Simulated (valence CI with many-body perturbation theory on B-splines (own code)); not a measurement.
## Valence orbitals of No⁷¹⁺

Method: configuration interaction combined with many-body perturbation theory (CI+MBPT): three valence electrons over a frozen Dirac-Fock core [Ar] 3d10, a basis of 11 s, 11 p, 9 d, 7 f, 5 g, 2 h, 1 i functions for each j, with the one-electron correlation potential Σ1 (screened to all orders), the two-electron term Σ2, the three-electron term Σ3, Breit, model QED; selected single and double excitations, second order for the rest (own B-spline code, finite nucleus).

No measured spectrum was set against this ion. As an estimate, large intervals hold to a few tenths of a per cent, small ones and those within an open d or f shell to about a per cent.

These are the spectroscopic orbitals of the CI (the correlating ones are not listed), shaped by the core and the other valence electrons. h is the expectation value of the core's Dirac-Fock operator, without the valence repulsion; Σ1 is computed up to l = 3 at one energy for each symmetry, that of its lowest orbital but kept below the first core excitation, so for empty shells it is not the orbital's own correlation shift; Breit and QED include the response of the core.

```tsv
Orbital	h (hartree)	Σ1 (cm⁻¹)	Breit (cm⁻¹)	QED (cm⁻¹)	⟨r⟩ (bohr)
4s1/2	-228.63	-18346	60116	45030	0.2447
5s1/2	-137.6	-6737	27035	21021	0.4073
6s1/2	-91.861	-3303	14173	11360	0.6124
7s1/2	-65.646	-1893	8461	6840	0.8587
4p1/2	-222.08	-20354	93900	8275	0.2390
5p1/2	-134.39	-7516	42697	3874	0.4048
6p1/2	-90.07	-3735	22452	2123	0.6120
7p1/2	-64.55	-2155	13505	1287	0.8607
4p3/2	-200.93	-14884	44292	9312	0.2660
5p3/2	-124.29	-6099	20845	4483	0.4392
6p3/2	-84.474	-3169	13280	2503	0.6537
7p3/2	-61.13	-1875	8117	1538	0.9098
4d3/2	-191.71	-18375	40153	-1167	0.2517
5d3/2	-119.82	-7252	19149	-469	0.4289
6d3/2	-81.977	-3726	10621	-237	0.6473
4d5/2	-187.58	-16361	25966	743	0.2586
5d5/2	-117.78	-6437	11847	447	0.4373
6d5/2	-80.818	-3309	6630	276	0.6574
4f5/2	-178.14	-17135	19066	-1387	0.2293
5f5/2	-113.53	-5692	8065	-660	0.4127
4f7/2	-176.82	-15612	9388	-459	0.2324
5f7/2	-112.8	-5230	4061	-188	0.4163
5g7/2	-110.44		1183	-198	0.3730
5g9/2	-110.12		238	24.7	0.3749
```

Among the shells of the start configuration 4s2 4p1, Σ1 is largest in size for 4p1/2, where it is 0.042 % of h.

Lowest root of each symmetry, sizes in configuration state functions:

```
   J  Parity  Roots  Reference  Variational  Second order  Change by selected CI (cm⁻¹)  Change by second order (cm⁻¹)
 1/2    even      8         44         7502          6089                         -5618                              0
 3/2    even     12         71        12905         11199                         -3818                             -1
 5/2    even     13         76        16503         17261                         -4615                             -1
 7/2    even      7         59        15106         10938                         -7620                             -3
 9/2    even      3         41        11097         16933                         -8194                             -3
11/2    even      1         18         5196          7887                         -5125                             -3
 1/2     odd      7         47         6443          5399                         -5664                              0
 3/2     odd     11         78        11145          9755                         -5071                              0
 5/2     odd     11         82        13328         16702                         -5183                             -1
 7/2     odd      7         72        12974         17802                         -5261                             -2
 9/2     odd      2         50         8834         14123                         -3050                             -4
```

Timing: the calculation behind this needed 2 min (wall time) on one thread of Arm Neoverse V1. The host was shared, so the time is rough.
